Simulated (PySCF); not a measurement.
CH₉FN₂Si₂, SMILES FC[SiH2]N[SiH2]N. Heavy atoms are numbered as in [NH2:1][SiH2:2][NH:3][SiH2:4][CH2:5][F:6]. Hydrogens are named by the atom that carries them.

Coordinates come from a B3LYP-D3(BJ)/def2-SVP optimisation. The structure was generated by enumeration, and PubChem lists no compound with its InChIKey, so it may never have been made. The values are those of a single conformer.

Computed with PySCF with PBE/def2-TZVP.

ESP charges are fitted to the potential on shells at 1.4 to 2.0 van der Waals radii. Atomic charges (e), one atom of each kind:

```csv
atom,meta-Löwdin,Löwdin,ESP fit
N1 (NH2),-0.72,-0.26,-0.97
Si2 (SiH2),0.79,…,0.55
N3 (NH),-0.78,-0.19,-0.68
Si4 (SiH2),0.69,…,0.39
C5 (CH2),-0.18,-0.47,-0.02
F6,-0.30,0.08,-0.22
H on N1,0.24,…,0.39
H on Si2,-0.14,-0.04,-0.10
H on N3,0.24,0.18,0.37
H on Si4,-0.09,…,-0.09
H on C5,0.12,…,0.09
```

Q: Some entries are withheld; supply them. (An estimate is asked for; the answer gives what the named calculation found.)

A: 
- Si2 (SiH2), Löwdin: 0.05
- Si4 (SiH2), Löwdin: 0.19
- H on N1, Löwdin: 0.16
- H on Si4, Löwdin: -0.03
- H on C5, Löwdin: 0.12

Q: Give the Mayer and Wiberg (Löwdin basis) orders of the bonds. (The exact figures need the calculation; the answer reports its results.)

A: 
| bond | Mayer | Wiberg |
|---|---|---|
| N1–Si2 | 1.19 | 1.58 |
| Si2–N3 | 1.12 | 1.41 |
| N3–Si4 | 1.12 | 1.41 |
| Si4–C5 | 0.96 | 1.14 |
| C5–F6 | 0.99 | 1.66 |
